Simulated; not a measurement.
Species: Tl+. Configuration: [Kr] 4d10 4f14 5s2 5p4 5d10 6s2 5f2 (not the ground configuration). Calculated with a radial shooting solver on a logarithmic mesh with Libxc functionals: Dirac Kohn-Sham, Wu-Cohen GGA, spin-unpolarised, spherical densities, point nucleus; open shells are shared between the two j in proportion to 2j + 1.

X-ray form factor f0, the Fourier transform of the density (f0(0) = 80):

| sin(theta)/lambda (1/angstrom) | f0 (electrons) |
|---|---|
| 0.05 | 78.171 |
| 0.1 | 75.152 |
| 0.15 | 71.909 |
| 0.2 | 68.222 |
| 0.25 | 64.380 |
| 0.3 | 60.645 |
| 0.4 | 53.917 |
| 0.5 | 48.267 |
| 0.6 | 43.506 |
| 0.8 | 35.803 |
| 1 | 29.688 |
| 1.25 | 23.787 |
| 1.5 | 19.667 |
| 2 | 15.145 |

Timing: the run behind this took 0.24 s (wall time) on one thread (processor not recorded).
